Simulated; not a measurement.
Born–Oppenheimer molecular dynamics of C3H6GeO (11 atoms, charge 0, multiplicity 1). It starts at the highest image of a converged band. Of that band: Neighbouring images differ by up to 1.4 eV, so the band resolves the path poorly. A vibrational analysis at the climbing image gives 2 clearly imaginary modes (1291i, 62i cm⁻¹): a point of higher order, so a lower path passes nearby.

Level of theory: RKS B3LYP-D4/def2-SVP.

| Quantity | Value |
| --- | --- |
| ensemble | NVE (velocity Verlet) |
| time step | 0.5 fs |
| steps asked | 198 |
| starting velocities drawn for | 300 K |
| seed | 6759 |

Frames 0.5 fs apart, positions in Å, forces in eV/Å.

Velocities at 60.0 fs (Å/ps):

```
C 4.47 6.60 -0.41
C 0.26 2.98 7.99
O -6.28 0.32 4.56
Ge 0.60 -1.03 -3.52
C -3.31 -3.00 1.22
H 0.05 19.10 0.20
H -11.29 -15.70 20.68
H 59.13 -13.10 33.84
H 11.14 -6.83 13.89
H -19.22 11.26 13.75
H -0.60 -3.87 -5.90
```

```xyz
11
Properties=species:S:1:pos:R:3:forces:R:3 time_fs=60.0 energy_less_start_eV=-0.221 T=490
C 0.256 1.780 1.930 -0.77 -4.68 0.23
C 0.050 0.571 1.995 0.47 3.06 -0.77
O -0.088 -0.722 1.945 -0.63 0.50 -0.77
Ge -0.412 -1.586 -0.642 0.05 0.28 0.07
C -0.072 0.132 -1.737 0.64 -0.94 0.14
H 0.331 2.789 1.882 0.28 2.82 -0.06
H 1.117 -1.887 -0.162 -0.18 0.15 -0.39
H 0.266 -0.986 2.775 0.56 -1.50 1.35
H -0.843 0.909 -1.727 -0.29 -0.03 0.11
H 0.927 0.581 -1.589 -0.21 -0.05 -0.09
H -0.104 -0.375 -2.740 0.09 0.40 0.20
11
Properties=species:S:1:pos:R:3:forces:R:3 time_fs=60.5 energy_less_start_eV=-0.267 T=528
C 0.258 1.782 1.929 -0.74 -4.26 0.23
C 0.050 0.573 1.999 0.47 3.05 -0.78
O -0.091 -0.722 1.947 -0.01 0.12 0.65
Ge -0.412 -1.587 -0.644 0.01 0.25 0.09
C -0.074 0.131 -1.737 0.70 -1.10 0.08
H 0.332 2.802 1.882 0.23 2.28 -0.04
H 1.111 -1.895 -0.152 -0.15 0.16 -0.40
H 0.297 -0.994 2.793 -0.05 -0.99 -0.09
H -0.837 0.905 -1.720 -0.48 0.09 0.09
H 0.917 0.587 -1.582 -0.07 -0.05 -0.10
H -0.104 -0.376 -2.742 0.09 0.46 0.28
11
Properties=species:S:1:pos:R:3:forces:R:3 time_fs=61.0 energy_less_start_eV=-0.276 T=536
C 0.260 1.784 1.929 -0.68 -3.42 0.21
C 0.050 0.575 2.003 0.44 2.85 -0.77
O -0.095 -0.721 1.949 0.57 -0.16 1.79
Ge -0.412 -1.587 -0.646 -0.03 0.22 0.11
C -0.075 0.129 -1.736 0.73 -1.23 0.05
H 0.333 2.820 1.882 0.17 1.46 0.00
H 1.105 -1.902 -0.143 -0.12 0.18 -0.41
H 0.327 -1.005 2.812 -0.61 -0.53 -1.26
H -0.833 0.902 -1.712 -0.64 0.18 0.07
H 0.907 0.592 -1.576 0.08 -0.04 -0.11
H -0.104 -0.377 -2.744 0.10 0.50 0.33
11
Properties=species:S:1:pos:R:3:forces:R:3 time_fs=61.5 energy_less_start_eV=-0.249 T=513
C 0.262 1.786 1.929 -0.59 -2.34 0.17
C 0.051 0.578 2.006 0.40 2.49 -0.75
O -0.098 -0.721 1.952 1.05 -0.33 2.60
Ge -0.412 -1.588 -0.647 -0.08 0.19 0.13
C -0.077 0.127 -1.736 0.73 -1.29 0.04
H 0.334 2.842 1.882 0.10 0.53 0.04
H 1.099 -1.909 -0.135 -0.09 0.19 -0.41
H 0.355 -1.017 2.827 -1.08 -0.17 -2.10
H -0.831 0.899 -1.705 -0.76 0.24 0.05
H 0.897 0.598 -1.569 0.23 -0.02 -0.11
H -0.104 -0.376 -2.746 0.10 0.52 0.35
11
Properties=species:S:1:pos:R:3:forces:R:3 time_fs=62.0 energy_less_start_eV=-0.197 T=470
C 0.264 1.786 1.929 -0.49 -1.21 0.13
C 0.051 0.582 2.010 0.34 2.03 -0.72
O -0.101 -0.721 1.955 1.41 -0.38 3.11
Ge -0.411 -1.588 -0.649 -0.14 0.16 0.15
C -0.078 0.125 -1.735 0.68 -1.28 0.06
H 0.336 2.865 1.882 0.04 -0.37 0.07
H 1.092 -1.916 -0.128 -0.05 0.19 -0.41
H 0.381 -1.030 2.837 -1.42 0.12 -2.65
H -0.830 0.897 -1.697 -0.83 0.24 0.04
H 0.888 0.603 -1.563 0.35 -0.01 -0.11
H -0.103 -0.374 -2.746 0.10 0.53 0.33
11
Properties=species:S:1:pos:R:3:forces:R:3 time_fs=62.5 energy_less_start_eV=-0.139 T=421
C 0.265 1.787 1.929 -0.39 -0.15 0.09
C 0.052 0.586 2.013 0.28 1.49 -0.68
O -0.103 -0.721 1.958 1.66 -0.35 3.37
Ge -0.411 -1.589 -0.651 -0.19 0.13 0.17
C -0.079 0.122 -1.734 0.60 -1.20 0.11
H 0.337 2.888 1.882 -0.01 -1.15 0.10
H 1.085 -1.922 -0.122 -0.01 0.20 -0.40
H 0.404 -1.042 2.841 -1.66 0.32 -2.95
H -0.831 0.895 -1.690 -0.83 0.19 0.02
H 0.879 0.608 -1.558 0.46 -0.01 -0.11
H -0.103 -0.370 -2.746 0.10 0.51 0.28
11
Properties=species:S:1:pos:R:3:forces:R:3 time_fs=63.0 energy_less_start_eV=-0.095 T=384
C 0.267 1.788 1.929 -0.29 0.78 0.06
C 0.052 0.590 2.016 0.21 0.92 -0.64
O -0.106 -0.721 1.962 1.82 -0.26 3.45
Ge -0.411 -1.589 -0.653 -0.25 0.10 0.19
C -0.080 0.119 -1.734 0.50 -1.03 0.20
H 0.339 2.907 1.883 -0.05 -1.75 0.12
H 1.078 -1.927 -0.117 0.04 0.20 -0.39
H 0.423 -1.053 2.838 -1.81 0.47 -3.06
H -0.834 0.894 -1.682 -0.78 0.10 0.01
H 0.872 0.614 -1.552 0.52 -0.01 -0.12
H -0.102 -0.366 -2.745 0.09 0.48 0.20
11
Properties=species:S:1:pos:R:3:forces:R:3 time_fs=63.5 energy_less_start_eV=-0.079 T=371
C 0.269 1.788 1.929 -0.22 1.53 0.03
C 0.053 0.594 2.019 0.14 0.35 -0.59
O -0.108 -0.721 1.967 1.88 -0.11 3.35
Ge -0.410 -1.590 -0.654 -0.31 0.06 0.20
C -0.081 0.116 -1.733 0.40 -0.80 0.31
H 0.340 2.922 1.883 -0.08 -2.17 0.13
H 1.071 -1.932 -0.113 0.09 0.21 -0.38
H 0.437 -1.063 2.828 -1.85 0.56 -3.01
H -0.840 0.893 -1.674 -0.68 -0.04 -0.01
H 0.866 0.619 -1.547 0.54 -0.02 -0.12
H -0.101 -0.360 -2.743 0.09 0.43 0.09
11
Properties=species:S:1:pos:R:3:forces:R:3 time_fs=64.0 energy_less_start_eV=-0.099 T=388
C 0.270 1.789 1.929 -0.16 2.07 0.01
C 0.053 0.599 2.022 0.08 -0.18 -0.54
O -0.110 -0.721 1.972 1.83 0.10 3.09
Ge -0.410 -1.590 -0.656 -0.38 0.03 0.21
C -0.081 0.113 -1.732 0.30 -0.52 0.45
H 0.342 2.933 1.884 -0.09 -2.41 0.13
H 1.065 -1.937 -0.110 0.14 0.21 -0.36
H 0.447 -1.072 2.810 -1.80 0.59 -2.79
H -0.846 0.892 -1.666 -0.54 -0.19 -0.04
H 0.861 0.624 -1.542 0.53 -0.05 -0.13
H -0.099 -0.353 -2.741 0.08 0.36 -0.04
11
Properties=species:S:1:pos:R:3:forces:R:3 time_fs=64.5 energy_less_start_eV=-0.153 T=434
C 0.271 1.791 1.929 -0.12 2.40 0.00
C 0.054 0.603 2.025 0.04 -0.67 -0.48
O -0.112 -0.721 1.977 1.65 0.37 2.66
Ge -0.410 -1.591 -0.658 -0.44 -0.01 0.22
C -0.082 0.110 -1.731 0.21 -0.21 0.61
H 0.343 2.937 1.886 -0.09 -2.49 0.12
H 1.059 -1.940 -0.107 0.19 0.20 -0.35
H 0.453 -1.079 2.785 -1.61 0.54 -2.41
H -0.854 0.891 -1.659 -0.38 -0.35 -0.06
H 0.858 0.629 -1.538 0.47 -0.09 -0.14
H -0.098 -0.346 -2.740 0.07 0.30 -0.17
11
Properties=species:S:1:pos:R:3:forces:R:3 time_fs=65.0 energy_less_start_eV=-0.227 T=496
C 0.273 1.793 1.929 -0.10 2.49 0.00
C 0.055 0.607 2.028 0.01 -1.07 -0.42
O -0.113 -0.721 1.983 1.31 0.74 2.02
Ge -0.410 -1.591 -0.659 -0.50 -0.04 0.22
C -0.083 0.106 -1.730 0.15 0.10 0.76
H 0.343 2.935 1.887 -0.07 -2.39 0.11
H 1.053 -1.944 -0.106 0.24 0.20 -0.32
H 0.454 -1.086 2.755 -1.26 0.38 -1.82
H -0.863 0.888 -1.651 -0.22 -0.51 -0.08
H 0.855 0.634 -1.533 0.39 -0.13 -0.16
H -0.096 -0.337 -2.739 0.06 0.23 -0.31
11
Properties=species:S:1:pos:R:3:forces:R:3 time_fs=65.5 energy_less_start_eV=-0.301 T=558
C 0.274 1.795 1.929 -0.11 2.33 0.01
C 0.055 0.611 2.030 0.00 -1.39 -0.37
O -0.114 -0.721 1.989 0.75 1.24 1.15
Ge -0.409 -1.591 -0.661 -0.55 -0.08 0.22
C -0.083 0.103 -1.729 0.12 0.39 0.89
H 0.344 2.928 1.889 -0.05 -2.12 0.09
H 1.048 -1.947 -0.105 0.28 0.20 -0.30
H 0.453 -1.091 2.721 -0.70 0.09 -1.01
H -0.873 0.885 -1.644 -0.07 -0.63 -0.10
H 0.854 0.638 -1.529 0.29 -0.19 -0.17
H -0.094 -0.328 -2.738 0.05 0.16 -0.42
```

Of the whole run (99 fs, mean temperature of the second half 497 K): The conserved energy stayed within 0.57 meV per atom of its start (net change 0.12 meV per atom), so the integration is sound. The system heated up, since it started high on the potential surface and ran downhill. A run of 0.099 ps of so small a system gives no equilibrium averages. The orbitals stay closed-shell, which can raise the energy where a bond breaks towards radicals; this wasn't checked here.

The run took 12 min on 2 threads of Arm Neoverse V1, on a shared host, peak memory 0.29 GiB.
